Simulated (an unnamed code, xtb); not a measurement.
One start relaxed at several levels (xtb for GFN2-xTB, else the unnamed code in def2-TZVP; the unnamed code runs restricted): C5H10, drawn as [CH][C@H](C)CC.

```xyz
15

C     -0.0679     1.2250    -1.3017
C      1.3015    -0.6707     0.7925
C     -0.9966    -1.4030     1.3998
C     -0.1483    -0.7642     0.3048
C     -0.7276     0.6174    -0.0634
H     -0.6103     2.1493    -1.5924
H     -0.1057     0.5118    -2.1524
H      0.9870     1.4979    -1.0925
H      1.6577    -1.6698     1.1248
H      1.3857     0.0390     1.6436
H      1.9693    -0.3357    -0.0278
H     -2.0280    -1.5983     1.0360
H     -0.1825    -1.4305    -0.5853
H     -1.8140     0.5119    -0.2780
H     -0.6201     1.3198     0.7923
```
Charge 0, spin multiplicity 1.

Bonds are judged by distance (1.2 times the sum of covalent radii, 1.32 for bridging hydrogen, 1.5 where pieces are held stiffly; atoms across a flat four-ring of two O, N, S or halogen bridges, and doubly bridged s-block atoms, are not joined).

```tsv
level	first stationary point	lowering from it (kcal/mol)	final structure	point group	C–C bonds (Å)	C–H bonds (Å)	lowest mode (cm⁻¹)	rough cost (core-s, shared machine)
GFN2-xTB	minimum	0.0	same bonds	C1	1.441 to 1.534	1.086 to 1.132	67	-
PBE0-D3(BJ)	minimum	0.0	C[C@@H]1C[C@@H]1C	Cs	1.501 to 1.503	1.083 to 1.094	176	1000
```

GFN2-xTB: Another start of this set ends 81.1 kcal/mol lower at this level (CC1(C)CC1; C2v).
GFN2-xTB: The multiplicity was held at 1; other spin states were not compared, and one may lie lower.
PBE0-D3(BJ): Another start of this set ends 4.49 kcal/mol lower at this level (C=C(C)CC; C1).
